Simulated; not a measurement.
Fe(3-CNacac)3 (C₁₈H₁₈FeN₃O₆). The state is a doublet with charge 0. Geometry PBE-D4/def2-SVP; atoms count from 1.

```xyz
46

Fe    0.091   -0.142   -0.061
O     1.742    0.763   -0.255
C     2.125    1.746    0.456
C     3.397    2.427    0.027
C     1.438    2.204    1.632
C     1.980    3.323    2.332
N     2.423    4.249    2.907
C     0.304    1.541    2.196
C    -0.257    2.008    3.514
O    -0.280    0.537    1.664
H     3.212    3.505   -0.161
H     4.162    2.375    0.828
H     3.781    1.949   -0.891
H    -0.519    3.084    3.465
H    -1.151    1.412    3.767
H     0.500    1.905    4.318
O     0.328   -0.801   -1.838
C     0.900   -1.883   -2.183
C     0.937   -2.169   -3.662
C     1.492   -2.814   -1.271
C     2.100   -3.989   -1.801
N     2.602   -4.960   -2.238
C     1.512   -2.617    0.148
C     2.170   -3.647    1.029
O     1.006   -1.614    0.742
H     1.987   -2.227   -4.016
H     0.478   -3.154   -3.881
H     0.404   -1.372   -4.209
H     3.225   -3.803    0.727
H     2.122   -3.320    2.083
H     1.664   -4.628    0.918
O    -0.739    1.400   -0.774
C    -1.995    1.628   -0.757
C    -2.426    2.985   -1.248
C    -2.980    0.682   -0.329
C    -4.349    1.082   -0.351
N    -5.478    1.413   -0.364
C    -2.679   -0.676    0.027
C    -3.803   -1.631    0.329
O    -1.501   -1.154    0.087
H    -3.050    2.888   -2.160
H    -3.054    3.494   -0.490
H    -1.534    3.597   -1.473
H    -4.485   -1.723   -0.542
H    -3.388   -2.621    0.587
H    -4.418   -1.250    1.169
```

Single mean-field runs in def2-TZVP are fitted with def2-universal-jkfit.

Problem. Estimate the Mulliken populations of the heavy atoms from the PBE0/def2-TZVP orbitals of the program.

Solution. 
```json
{"atom": "Fe1", "charge (e)": "0.25", "spin (α − β)": "1.07", "d electrons": "6.38"}
{"atom": "O2", "charge (e)": "-0.25", "spin (α − β)": "-0.01", "d electrons": "–"}
{"atom": "C3", "charge (e)": "0.25", "spin (α − β)": "0.00", "d electrons": "–"}
{"atom": "C4", "charge (e)": "-0.39", "spin (α − β)": "0.00", "d electrons": "–"}
{"atom": "C5", "charge (e)": "0.06", "spin (α − β)": "0.01", "d electrons": "–"}
{"atom": "C6", "charge (e)": "-0.28", "spin (α − β)": "-0.01", "d electrons": "–"}
{"atom": "N7", "charge (e)": "-0.03", "spin (α − β)": "0.01", "d electrons": "–"}
{"atom": "C8", "charge (e)": "0.24", "spin (α − β)": "0.00", "d electrons": "–"}
{"atom": "C9", "charge (e)": "-0.39", "spin (α − β)": "0.00", "d electrons": "–"}
{"atom": "O10", "charge (e)": "-0.27", "spin (α − β)": "-0.01", "d electrons": "–"}
{"atom": "O17", "charge (e)": "-0.25", "spin (α − β)": "-0.02", "d electrons": "–"}
{"atom": "C18", "charge (e)": "0.25", "spin (α − β)": "0.01", "d electrons": "–"}
{"atom": "C19", "charge (e)": "-0.39", "spin (α − β)": "0.00", "d electrons": "–"}
{"atom": "C20", "charge (e)": "0.06", "spin (α − β)": "0.00", "d electrons": "–"}
{"atom": "C21", "charge (e)": "-0.28", "spin (α − β)": "0.00", "d electrons": "–"}
{"atom": "N22", "charge (e)": "-0.03", "spin (α − β)": "0.00", "d electrons": "–"}
{"atom": "C23", "charge (e)": "0.25", "spin (α − β)": "0.01", "d electrons": "–"}
{"atom": "C24", "charge (e)": "-0.39", "spin (α − β)": "0.00", "d electrons": "–"}
{"atom": "O25", "charge (e)": "-0.25", "spin (α − β)": "-0.02", "d electrons": "–"}
{"atom": "O32", "charge (e)": "-0.27", "spin (α − β)": "-0.01", "d electrons": "–"}
{"atom": "C33", "charge (e)": "0.24", "spin (α − β)": "0.00", "d electrons": "–"}
{"atom": "C34", "charge (e)": "-0.39", "spin (α − β)": "0.00", "d electrons": "–"}
{"atom": "C35", "charge (e)": "0.06", "spin (α − β)": "0.01", "d electrons": "–"}
{"atom": "C36", "charge (e)": "-0.28", "spin (α − β)": "-0.01", "d electrons": "–"}
{"atom": "N37", "charge (e)": "-0.03", "spin (α − β)": "0.01", "d electrons": "–"}
{"atom": "C38", "charge (e)": "0.25", "spin (α − β)": "0.00", "d electrons": "–"}
{"atom": "C39", "charge (e)": "-0.39", "spin (α − β)": "0.00", "d electrons": "–"}
{"atom": "O40", "charge (e)": "-0.25", "spin (α − β)": "-0.01", "d electrons": "–"}
```
Mulliken values depend strongly on the basis.

Problem. Where does the spin sit?

Solution. Summed by element: Fe 1.07, O -0.10, C 0.01, N 0.02, H 0.00, of 1 unpaired in all. Largest on single atoms: Fe1 1.07, O17 -0.02, O25 -0.02.

Problem. And the Mayer bond orders between heavy atoms (over 0.3)?

Solution. Fe1–O2 0.64 (1.89 Å); Fe1–O10 0.65 (1.89 Å); Fe1–O17 0.64 (1.91 Å); Fe1–O25 0.64 (1.91 Å); Fe1–O32 0.64 (1.89 Å); Fe1–O40 0.63 (1.89 Å); O2–C3 1.55 (1.27 Å); C3–C4 1.02 (1.51 Å); C3–C5 1.21 (1.44 Å); C5–C6 1.01 (1.43 Å); C5–C8 1.23 (1.43 Å); C6–N7 3.04 (1.18 Å); C8–C9 1.03 (1.51 Å); C8–O10 1.48 (1.28 Å); O17–C18 1.53 (1.27 Å); C18–C19 1.02 (1.51 Å); C18–C20 1.21 (1.43 Å); C20–C21 1.00 (1.43 Å); C20–C23 1.20 (1.43 Å); C21–N22 3.04 (1.18 Å); C23–C24 1.02 (1.51 Å); C23–O25 1.54 (1.27 Å); O32–C33 1.48 (1.28 Å); C33–C34 1.03 (1.51 Å); C33–C35 1.23 (1.43 Å); C35–C36 1.01 (1.43 Å); C35–C38 1.21 (1.44 Å); C36–N37 3.04 (1.18 Å); C38–C39 1.02 (1.51 Å); C38–O40 1.55 (1.27 Å).
